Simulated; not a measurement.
Results of a calculation; reference values are marked as such.
All-electron atom: Pa2+ in [Rn] 6d1 7s2 (not the ground configuration). Level of theory: Dirac Kohn-Sham, PBE, spin-unpolarised, spherical densities, point nucleus; open shells are shared between the two j in proportion to 2j + 1 (a radial shooting solver on a logarithmic mesh with Libxc functionals).

Unscreened Slater integrals over Kohn-Sham orbitals (eV). Large and small components are both included.

integral          value
F0(7s1/2,7s1/2)  7.3795
F0(7s1/2,6d5/2)  8.1734
G2(7s1/2,6d5/2)  2.9061
F0(7s1/2,6d3/2)  8.2541
G2(7s1/2,6d3/2)  2.7111
F0(7s1/2,6p3/2)  8.8054
G1(7s1/2,6p3/2)  1.0907
F0(6d5/2,6d5/2)  9.6617
F2(6d5/2,6d5/2)  5.2033
F4(6d5/2,6d5/2)  3.5100
F0(6d5/2,6d3/2)  9.8244
F2(6d5/2,6d3/2)  5.2837
G2(6d5/2,6d3/2)  5.2731
G4(6d5/2,6d3/2)  3.5581
F0(6d5/2,6p3/2)  11.001
F2(6d5/2,6p3/2)  5.4259
G1(6d5/2,6p3/2)  6.0377
G3(6d5/2,6p3/2)  3.8175
F0(6d3/2,6d3/2)  9.9982
F2(6d3/2,6d3/2)  5.3827
F0(6d3/2,6p3/2)  11.270
F2(6d3/2,6p3/2)  5.6745
G1(6d3/2,6p3/2)  6.5491
G3(6d3/2,6p3/2)  4.1289
F0(6p3/2,6p3/2)  13.432
F2(6p3/2,6p3/2)  7.3754

Cost: the run behind this took 0.24 s of wall time on one thread (processor not recorded).
